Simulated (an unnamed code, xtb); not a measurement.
Energy difference R1 → 4 P1, each structure at its B3LYP-D3(BJ)/def2-TZVP stationary point, reached from a drawn start (curvature not checked).
P1: H2O (SMILES O), charge 0, multiplicity 1.
R1, H8O4 (SMILES O.O.O.O) (charge 0, multiplicity 1):
```xyz
12

O      1.92118    -0.05698     0.01330
H      1.34791     0.74565    -0.01819
H      2.48970     0.04827     0.78206
O      0.05698     1.92118    -0.01330
H     -0.74565     1.34791     0.01819
H     -0.04827     2.48970    -0.78206
O     -1.92118     0.05698     0.01330
H     -1.34791    -0.74565    -0.01819
H     -2.48970    -0.04827     0.78206
O     -0.05698    -1.92118    -0.01330
H      0.74565    -1.34791     0.01819
H      0.04827    -2.48970    -0.78206
```

P less R. No zero-point or thermal terms. One arrangement of each flexible species, with no search for the lowest. No counterpoise correction.

The values were computed with the unnamed code (Gaussian orbitals); xtb for the GFN methods. All values are computed, each at the level named.

**Question.** One of these levels gives 70.5 kJ/mol for the reaction energy. Which?
A) B97M-V/def2-TZVPPD
B) HF/aug-cc-pVTZ
C) GFN1-xTB

**Answer.** B, HF/aug-cc-pVTZ. The others give 100.8 (GFN1-xTB), 112.4 (B97M-V/def2-TZVPPD)

The unnamed code is an electronic-structure program.
